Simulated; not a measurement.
Computed with an electronic-structure code on PBE0-D4/def2-TZVP structures; ΔE is electronic, products minus reactants. CBS: MP2 limit from def2 TZ/QZ plus the TZ coupled-cluster correction, frozen cores. This one scheme is used for every species. DFT in def2-TZVPP. For Se outer-core shells are correlated without core-valence functions, which leaves a few kJ/mol of doubt a bond. Scalar relativity is left out up to krypton. Each species was taken in one conformer, which may not be the lowest.

Consider the formal exchange of groups at the Se–C bond: `OC(=S)[SeH]` + `C[SiH]1CO1` → `C[Si]1([SeH])CO1` + `OC=S`.

`OC(=S)[SeH]`:

```xyz
6

O     0.225    0.098   -1.043
C     0.337    0.059    0.280
S     1.710    0.317    1.108
Se   -1.295   -0.334    1.142
H     1.107    0.305   -1.391
H    -2.085   -0.446   -0.096
```

`C[SiH]1CO1`:

Cartesian coordinates in Å:
```
C -0.430 1.509 -0.127
Si 0.516 -0.015 0.330
C -0.055 -1.692 -0.010
O 0.949 -1.058 -0.889
H -0.902 1.953 0.753
H -1.204 1.272 -0.859
H 0.239 2.257 -0.560
H 1.547 0.223 1.368
H 0.335 -2.561 0.516
H -0.995 -1.888 -0.523
```

`C[Si]1([SeH])CO1`:

```xyz
11

C    -0.588   -0.668   -1.522
Si    0.131    0.208   -0.059
Se    0.408    2.393   -0.563
C     0.081   -0.405    1.635
O     1.317   -0.544    0.813
H     0.087   -0.598   -2.379
H    -1.548   -0.232   -1.805
H    -0.735   -1.722   -1.280
H     0.973    2.682    0.761
H     0.223    0.253    2.491
H    -0.349   -1.367    1.907
```

`OC=S`:

```xyz
5

O     0.844   -0.428   -0.346
C    -0.221    0.267    0.051
S    -0.425    1.833   -0.239
H     0.761   -1.347   -0.066
H    -0.958   -0.326    0.600
```

Question: Is it downhill or uphill in electronic energy at CCSD(T)/CBS, and by how much? (An estimate is asked.)

Answer: the program gave: Downhill: ΔE = -82.8 kJ/mol.

Question: What do these levels give: ωB97X-V, HF/def2-TZVPP, MP2/def2-TZVPP, SCS-MP2/def2-TZVPP, HF/def2-QZVPP, CCSD/CBS(def2)? (An estimate is asked.)

Answer: Computed: ωB97X-V -77.8, HF/def2-TZVPP -86.3, MP2/def2-TZVPP -76.9, SCS-MP2/def2-TZVPP -77.1, HF/def2-QZVPP -86.4, CCSD/CBS(def2) -85.1 kJ/mol.

Largest T1 diagnostic among the species: 0.018.

In def2-TZVPP, CCSD(T) changes the Hartree–Fock value by +6.9 kJ/mol (the triples alone add +2.3 kJ/mol) and MP2 changes it by +9.4 kJ/mol. From PBE to PBE0 (25 % exact exchange), in def2-TZVPP and without D4, ΔE moves by −6.1 kJ/mol.

Wall times of runs on species here (5 to 11 atoms): PBE0-D4/def2-TZVPP single point (4 runs), 1.3 to 16 s each on 2 to 4 threads; wB97X-V/def2-TZVPP single point (4 runs), 3.6 to 32 s each on 2 to 4 threads; MP2/def2-QZVPP single point (3 runs), 21 to 67 s each on 2 to 4 threads; CCSD(T)/def2-QZVPP single point, 38 s on 2 threads; CCSD(T)/def2-TZVPP single point (4 runs), 5 s to 7 min each on 2 to 4 threads; PBE0-D4/def2-TZVP vibrational analysis (3 runs), 22 s to 2.3 min each on 2 threads. They ran on various Arm Neoverse and Intel Xeon processors. The hosts were shared with other jobs. The program was a development build.
